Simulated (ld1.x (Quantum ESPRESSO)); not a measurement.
Varying the RRKJ potential for Am

Base potential:

americium, norm-conserving RRKJ (Kleinman–Bylander form), made with ld1.x (Quantum ESPRESSO) 7.5 (LDA (PZ), scalar-relativistic). Core [Xe] 4f14 5d10 5f6, reference 6s2 6p6 6d1 7s0.5 7p0 (charge +1.5). Waves: 6p (bound): rc 2.50 bohr; 6d (bound): rc 3.40 bohr; 6f channel at -0.1 Ry: rc 2.65 bohr; 6s (bound): rc 2.20 bohr. Local part: the s channel. Core correction: none.

Occupied shells without a wave of their own: 7s. They enter only through the test configuration that unscreens the potential.

All-electron outer shells of the reference configuration (LDA (PZ), scalar-relativistic, ld1.x):

```
shell  level (eV)  outermost node (bohr)  outermost maximum (bohr)
   6s      -64.29                   0.73                      1.26
   6p      -35.47                   0.83                      1.50
   5f      -16.11                   0.41                      0.95
   7s      -12.95                   1.63                      3.07
   6d      -11.36                   1.00                      2.19
   7p       -8.02                   2.05                      4.04
```

Cutoffs, loose and tight: the cutoffs (Ry, on a coarse ladder) from which the occupation-weighted sum of valence levels, in a spherical-Bessel basis at the reference potential, stays within 10 and 1 mRy of its value at 400 Ry. They do not see the model core or the augmentation charge, which bear on the density cutoff. Test errors are all-electron minus pseudo excitation energies from the reference, over the configurations 6s2 6p6 6d1 7s2 7p0; 6s2 6p6 6d1 7s1 7p0; 6s2 6p6 6d1 7s0 7p0; 6s2 6p6 6d1 7s1 7p1; 6s2 6p6 6d0 7s2 7p0; 6s2 6p6 6d0 7s2 7p1; 6s2 6p6 6d1 7s0 7p2 (two spin-polarised tests are not counted in the largest error). A dash means not determined; rows that change the core or the reference have their own tests. The largest error is taken over the tests solved by every variant that gives reliable tests at all: 6s2 6p6 6d0 7s2 7p0; 6s2 6p6 6d1 7s0 7p0; 6s2 6p6 6d1 7s1 7p0; 6s2 6p6 6d1 7s2 7p0.

A true bound ghost makes a file unfit for plane-wave use even where its test errors are small: the radial tests pick states by their node count and pass the ghost by. Where a test does run into it, the solver fails or the error is huge.

On the changes marked as counting shells twice: ld1.x takes every shell without a wave as core, so the model core holds the marked electrons as well and exchange and correlation see them twice. This cancels in the reference configuration, but the file is broken for other ones, and its errors say nothing about a proper core correction.

```csv
change,outcome,"cutoff, loose","cutoff, tight",bound ghosts,largest test error (meV)
base,"generated, misses its reference levels by 2.44 eV",25 Ry,40 Ry,f,+3340
wave 6d (bound): rc 3.40 bohr becomes 6d (bound): rc 3.62 bohr,"generated, misses its reference levels by 2.44 eV",25 Ry,40 Ry,f,+3334
wave 6f channel at -0.1 Ry: rc 2.65 bohr becomes 6f channel at -0.1 Ry: rc 3.18 bohr,"generated, misses its reference levels by 2.44 eV",25 Ry,40 Ry,none,+3340
wave 6s (bound): rc 2.20 bohr becomes 6s (bound): rc 2.22 bohr,"generated, misses its reference levels by 2.44 eV",25 Ry,40 Ry,f,+3340
core correction a·sin(br)/r model core inside 2.08 bohr (7s counted twice),"generated, misses its reference levels by 2.44 eV",25 Ry,40 Ry,f,+3290
wave 6f channel at -0.1 Ry: rc 2.65 bohr becomes 6f channel at -0.18 Ry: rc 2.65 bohr,"generated, misses its reference levels by 2.44 eV",25 Ry,40 Ry,f,+3340
functional Wu–Cohen,"generated, misses its reference levels by 2.46 eV",25 Ry,40 Ry,f,+3331
"core [Xe] 4f14 5d10 6s2, valence charge 15; reference 5f6.5 6p6 6d0.5 7s2 7p0; waves now 7s (bound): rc 2.80 bohr; 6p (bound): rc 0.65 bohr; 6d (bound): rc 3.95 bohr; 5f (bound): rc 1.35 bohr; local potential all-electron potential smoothed inside 1.75 bohr (lloc = -2)",failed: compute_chi: n is too large,–,–,–,–
reference 6s2 6p6 6d0 7s0 7p0,generated,25 Ry,40 Ry,none,+5451
```

Question: What comes out with this change to the base: local potential the p channel?

Answer: outcome: generated, misses its reference levels by 2.70 eV; cutoff, loose: 21 Ry; cutoff, tight: 35 Ry; bound ghosts: f; largest test error (meV): +3659.

Timing: 10 timed runs behind this (1 unconverged or failed) lasted 0.24 to 4.2 s of wall time each (median 2.9 s), on one thread (processor not recorded).
